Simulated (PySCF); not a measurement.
Core-level binding energies of Cu(SMe2)Me

Cu(SMe2)Me, C3H9CuS (singlet state).
Bonds: Cu1–S2, Cu1–C11, S2–C3, S2–C4. Hydrogens: H5, H6, H7 on C3; H8, H9, H10 on C4; H12, H13, H14 on C11.

Computed, not measured: delta-SCF UKS SCAN, pcX-2 on the ionised atom (unc-x2c-TZVPall on a metal), pcseg-1 elsewhere, spin-free X2C (PySCF 2.14.0). Binding energies are ΔSCF values: E(core-ionised, relaxed orbitals) − E(ground state) at a fixed geometry, referred to the vacuum level.

Q: What binding energy does each computed site have?

A: 
```tsv
atom(s)	bonded to	level	binding energy (eV)	2p1/2 (eV)	above the level's lowest (eV)	count
S2	2 C and Cu	S 1s	2478.17	–	0.00	1
Cu1	S and C	Cu 2p3/2	937.16	957.81	0.00	1
C3/C4	S and 3 H	C 1s	291.76	–	+3.58	2
C11	3 H and Cu	C 1s	288.18	–	0.00	1
```

The listed C 1s values span 3.58 eV, from C11 (bonded to 3 H and Cu) to C3/C4 (bonded to S and 3 H).

Q: What is the longest wavelength that can ionise S 1s of S2 vertically?

A: λ = hc/E = 12398.42 eV Å / 2478.17 eV = 5.003 Å.

Q: Express the binding energy of S 1s of S2 in atomic units and per mole.

A: 2478.17 eV = 91.0711 Eh = 239107 kJ/mol.

Atoms equivalent by their bonding share one computed value, that of the first of them. Not every level is listed. The 2p values aren't plain energy differences: one relaxed spin-free 2p hole is combined with a matrix within the shell (ground-state 2p orbital-energy differences and spin–orbit coupling). 2p3/2, the mean of its two sublevels, lies a third of the splitting below the shell's mean and 2p1/2 two thirds above it; the statistical areas are 2:1. 2p1/2 minus 2p3/2 (ligand field included): Cu 20.65 eV. Satellites of the metal's 2p lines aren't described. Geometry: PBE0-D3(BJ)/def2-SVP; no solvent, vibrations or thermal averaging. Metal 2p energies of this one-determinant scheme are less reliable than its 1s energies.

Time and hardware: the PySCF run behind this (14 atoms in its input) took 49 s on one thread of Arm Neoverse V2, with a peak memory of 0.71 GiB. The host was shared, so the time is rough.
